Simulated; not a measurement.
The neon ion Ne3+, configuration [He] 2s2 2p3.

All-electron calculation, scalar-relativistic Kohn-Sham, BLYP, spin-polarised, spherical densities, point nucleus; open shells are filled with parallel spins first. Program: a radial shooting solver on a logarithmic mesh with Libxc functionals.

Energy parts (hartree):
| part | energy |
|---|---|
| total | -124.45864 |
| kinetic | 124.55939 |
| electron-nucleus | -281.86822 |
| Hartree | 43.55549 |
| exchange-correlation | -10.70530 |

Orbitals (lengths in bohr, moments of r in powers of bohr):
orbital	occ.	eigenvalue (hartree)	<r^4>
1s up	1	-33.65957	0.002955
1s down	1	-33.53350	0.002903
2s up	1	-3.89647	0.9822
2s down	1	-3.60709	1.115
2p up	3	-3.07317	0.9988
2p down	0	-2.76544	1.231

The highest occupied level is 2p up at -83.625 eV. The density falls to 0.001 e/bohr^3 at r = 2.17 bohr. For comparison, the ionisation energy in NIST's Atomic Spectra Database is 97.190 eV (semi-empirical). In exact Kohn-Sham theory the highest level is minus the ionisation energy, but local and semilocal functionals leave it too shallow, through self-interaction and a potential that decays too fast; potentials with the right tail come closer.

The run behind this took 0.08 s of wall time on one thread (processor not recorded).
